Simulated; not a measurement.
Reactions of CH$_{6}$AlFOSi (`[CH3][Al]([OH])[SiH2]F`).

Calculated with an electronic-structure code (gas phase, PBE0-D4/def2-TZVP geometries, no zero-point term in ΔE). CCSD(T)/CBS adds triple-zeta CCSD(T) − MP2 to the extrapolated MP2 energy (def2 sets, frozen cores). This one scheme is used for every species. Functionals use def2-TZVPP. Each species was taken in one conformer, which may not be the lowest.

```tsv
reaction	B2PLYP (kcal/mol)	ωB97M-V (kcal/mol)	LDA (SPW92) (kcal/mol)	HF/CBS(def2) (kcal/mol)
`[CH3][Al]([OH])[SiH2]F` + NH₃ → `[CH3][Al]([NH2])[OH]` + `F[SiH3]`	-24.4	-24.2	-19.5	-27.2
`[CH3][Al]([OH])[SiH2]F` + CH₃OH → `CO[SiH2]F` + `[CH3][AlH][OH]`	-30.2	-30.4	-25.6	-34.1
`[CH3][Al]([OH])[SiH2]F` + `C[SiH2]C` → `C[SiH](C)[SiH2]F` + `[CH3][AlH][OH]`	1.2	0.4	0.9	1.7
`[CH3][Al]([OH])[SiH2]F` + `O=CO` → `O=CO[SiH2]F` + `[CH3][AlH][OH]`	-24.7	-25.1	-19.0	-29.3
```

(1) Give the CCSD(T)/CBS values in the same order. (Best estimate.)

Largest T1 diagnostic: 0.016, for `O=CO`.

Results:

(1) The program gave: -23.6, -29.0, 0.8, -24.4 kcal/mol.

Wall-clock times of runs on species here (4 to 14 atoms): PBE0-D4/def2-TZVPP single point (11 runs), 0.46 to 7.5 s each; PBE0-D4/def2-TZVP vibrational analysis (11 runs), 7.5 s to 6.3 min each. They ran on 2 to 4 threads of various AMD EPYC and Arm Neoverse processors (where recorded). Some hosts were shared, and the program was a development build.
